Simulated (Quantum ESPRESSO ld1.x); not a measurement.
Results of a calculation; reference values are marked as such.
The californium ion Cf78+, 20 electrons, occupied as [Ar] 3d2.

Level of theory: Dirac Kohn-Sham, PBE, spin-unpolarised, spherical densities, point nucleus; open shells are shared between the two j in proportion to 2j + 1 (ld1.x of Quantum ESPRESSO 7.5).

Energy parts (eV):
total: -698386
kinetic: 938359
electron-nucleus: -1697199
Hartree: 68195
exchange-correlation: -7741

Orbitals (lengths in bohr, moments of r in powers of bohr; r(max) is where P^2 peaks):
| orbital | occ. | eigenvalue (eV) | r(max) | <r^4> |
|---|---|---|---|---|
| 1s1/2 | 2 | -142279.028 | 0.0072 | 1.379e-07 |
| 2s1/2 | 2 | -32564.787 | 0.043 | 0.00001754 |
| 2p1/2 | 2 | -31735.029 | 0.031 | 9.819e-06 |
| 2p3/2 | 4 | -26393.463 | 0.040 | 0.00002048 |
| 3s1/2 | 2 | -12592.757 | 0.121 | 0.0005216 |
| 3p1/2 | 2 | -12271.221 | 0.112 | 0.0004262 |
| 3p3/2 | 4 | -10863.957 | 0.128 | 0.0006926 |
| 3d3/2 | 0.8 | -10456.389 | 0.097 | 0.0003981 |
| 3d5/2 | 1.2 | -10165.895 | 0.101 | 0.0004556 |

The highest occupied level is 3d5/2 at -10165.9 eV. Summed over all electrons, <r^2> = 0.2115 bohr^2, which gives a Langevin (diamagnetic) susceptibility term of -0.168 x 10^-6 cm^3/mol.

The run behind this took 1.5 s on one thread (processor not recorded).
